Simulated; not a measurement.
The numbers below are computed, except where a source is named.
The thulium ion Tm18+, configuration [Kr] 4d10 4f5.

Code: a radial shooting solver on a logarithmic mesh with Libxc functionals. Model: Dirac Kohn-Sham, PBE, spin-unpolarised, spherical densities, finite nucleus; open shells fill j = l - 1/2 first; Fermi nuclear charge, rms radius 5.2256 fm.

Energy parts (hartree):
| part | energy |
|---|---|
| total | -13464.1799 |
| kinetic | 14917.1692 |
| electron-nucleus | -32497.7452 |
| Hartree | 4386.1255 |
| exchange-correlation | -269.7293 |

Orbitals (lengths in bohr, moments of r in powers of bohr; r(max) is where P^2 peaks):
1s1/2: occ. 2; eigenvalue (hartree) -2192.465; <r^2> 0.0005486; r(max) 0.01261; <r^4> 8.082e-07; small-component weight 6.68e-02
2s1/2: occ. 2; eigenvalue (hartree) -383.6610; <r^2> 0.008459; r(max) 0.07208; <r^4> 0.0001244; small-component weight 1.50e-02
2p1/2: occ. 2; eigenvalue (hartree) -366.5030; <r^2> 0.006091; r(max) 0.05403; <r^4> 0.00007594; small-component weight 1.50e-02
2p3/2: occ. 4; eigenvalue (hartree) -330.4883; <r^2> 0.007307; r(max) 0.06035; <r^4> 0.0001047; small-component weight 1.38e-02
3s1/2: occ. 2; eigenvalue (hartree) -99.33861; <r^2> 0.05562; r(max) 0.2035; <r^4> 0.004673; small-component weight 4.85e-03
3p1/2: occ. 2; eigenvalue (hartree) -91.78553; <r^2> 0.05139; r(max) 0.1912; <r^4> 0.004179; small-component weight 4.79e-03
3p3/2: occ. 4; eigenvalue (hartree) -84.16966; <r^2> 0.05813; r(max) 0.2043; <r^4> 0.005299; small-component weight 4.43e-03
3d3/2: occ. 4; eigenvalue (hartree) -71.26901; <r^2> 0.04566; r(max) 0.1611; <r^4> 0.003699; small-component weight 4.31e-03
3d5/2: occ. 6; eigenvalue (hartree) -69.60643; <r^2> 0.04752; r(max) 0.1648; <r^4> 0.003978; small-component weight 4.21e-03
4s1/2: occ. 2; eigenvalue (hartree) -32.35748; <r^2> 0.2660; r(max) 0.4600; <r^4> 0.1011; small-component weight 1.65e-03
4p1/2: occ. 2; eigenvalue (hartree) -29.27772; <r^2> 0.2734; r(max) 0.4606; <r^4> 0.1091; small-component weight 1.58e-03
4p3/2: occ. 4; eigenvalue (hartree) -27.42479; <r^2> 0.3041; r(max) 0.4866; <r^4> 0.1344; small-component weight 1.46e-03
4d3/2: occ. 4; eigenvalue (hartree) -22.31294; <r^2> 0.3211; r(max) 0.4831; <r^4> 0.1580; small-component weight 1.31e-03
4d5/2: occ. 6; eigenvalue (hartree) -21.95342; <r^2> 0.3312; r(max) 0.4910; <r^4> 0.1677; small-component weight 1.27e-03
4f5/2: occ. 5; eigenvalue (hartree) -15.60917; <r^2> 0.3531; r(max) 0.4454; <r^4> 0.2171; small-component weight 1.01e-03
4f7/2: occ. 0; eigenvalue (hartree) -15.53449; <r^2> 0.3577; r(max) 0.4486; <r^4> 0.2223; small-component weight 1.00e-03

The highest occupied level is 4f5/2 at -424.75 eV. The density falls to 0.001 e/bohr^3 at r = 1.60 bohr. The electron density at the nucleus is 9.49e+05 e/bohr^3.

Timing: the run behind this took 0.13 s on one thread (processor not recorded).
